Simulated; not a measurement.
Basis sets compared for C₁₈ (started as a model of: cyclo[18]carbon). Charge 0, multiplicity 1. Geometry PBE-D4/def2-SVP. The program on 4 threads of Arm Neoverse V2 on a shared host; times are rough, and most runs start from earlier orbitals.

```xyz
18

C    -1.5825   -3.3496    0.3012
C    -2.1469   -2.7758    1.3176
C    -2.4178   -1.8251    2.1570
C    -2.4361   -0.6811    2.7669
C    -2.1225    0.5551    3.0029
C    -1.5846    1.7318    2.9203
C    -0.8329    2.6748    2.4438
C     0.0071    3.3334    1.7079
C     0.8455    3.5435    0.7412
C     1.5967    3.3758   -0.3023
C     2.1308    2.7535   -1.3068
C     2.4400    1.8383   -2.1716
C     2.4189    0.6746   -2.7432
C     2.1402   -0.5598   -3.0261
C     1.5720   -1.7183   -2.8978
C     0.8376   -2.6952   -2.4647
C    -0.0107   -3.3057   -1.6971
C    -0.8549   -3.5701   -0.7493
```

Binding counts from free atoms (C triplet) in the same basis, without a counterpoise term.

| level | functions | energy (Eh) | HOMO (eV) | LUMO (eV) | binding per atom (eV) | wall time |
| --- | --- | --- | --- | --- | --- | --- |
| PBE-D4/def2-SVP | 252 | -684.1044 | -6.08 | -3.90 | 6.93 | 3.6 s |
| PBE0-D4/def2-SVP | 252 | -684.0371 | -6.80 | -3.56 | 6.57 | 7.5 s |

Estimate the rows for PBE-D4/def2-TZVP (with forces), PBE0-D4/def2-TZVP (with forces).


| level | functions | energy (Eh) | HOMO (eV) | LUMO (eV) | binding per atom (eV) | wall time |
| --- | --- | --- | --- | --- | --- | --- |
| PBE-D4/def2-TZVP (with forces) | 558 | -684.8286 | -6.15 | -3.98 | 6.80 | 14 s |
| PBE0-D4/def2-TZVP (with forces) | 558 | -684.7589 | -6.82 | -3.59 | 6.44 | 53 s |
